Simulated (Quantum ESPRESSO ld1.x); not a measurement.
Values are calculated unless marked as measured or tabulated.
Question: The mean radii <r> (bohr) of the occupied orbitals of an atom or ion are listed with their occupations. Level of theory: Dirac Kohn-Sham, PW91, spin-unpolarised, spherical densities, point nucleus (ld1.x of Quantum ESPRESSO 7.5).

| orbital | occ. | <r> |
|---|---|---|
| 1s1/2 | 2 | 0.01432 |
| 2s1/2 | 2 | 0.05943 |
| 2p1/2 | 2 | 0.04834 |
| 2p3/2 | 4 | 0.05818 |
| 3s1/2 | 2 | 0.1541 |
| 3p1/2 | 2 | 0.1451 |
| 3p3/2 | 4 | 0.1625 |
| 3d3/2 | 4 | 0.1405 |
| 3d5/2 | 6 | 0.1456 |
| 4s1/2 | 2 | 0.3241 |
| 4p1/2 | 2 | 0.3212 |
| 4p3/2 | 4 | 0.3512 |
| 4d3/2 | 4 | 0.3426 |
| 4d5/2 | 6 | 0.3511 |
| 4f5/2 | 1.28571 | 0.3259 |
| 4f7/2 | 1.71429 | 0.3296 |
| 5s1/2 | 2 | 0.6038 |
| 5p1/2 | 2 | 0.6129 |
| 5p3/2 | 4 | 0.6576 |
| 6s1/2 | 2 | 0.9948 |

Name the element and its charge. Open shells, if any, are shared by 2j + 1.

Answer: Z = 89, actinium, charge +30: Ac30+ in [Xe] 4f3 6s2. The 1s radius gives Z: for a bare nucleus <r> = (2 gamma + 1)/(2Z) with gamma = sqrt(1 - (Z/c)^2), 0.01416 bohr for Z = 89, and screening makes it slightly larger (0.01432 here). The occupations add up to 59, and the charge is Z minus that.

The calculation behind this took 1.6 s (wall time) on one thread (processor not recorded).
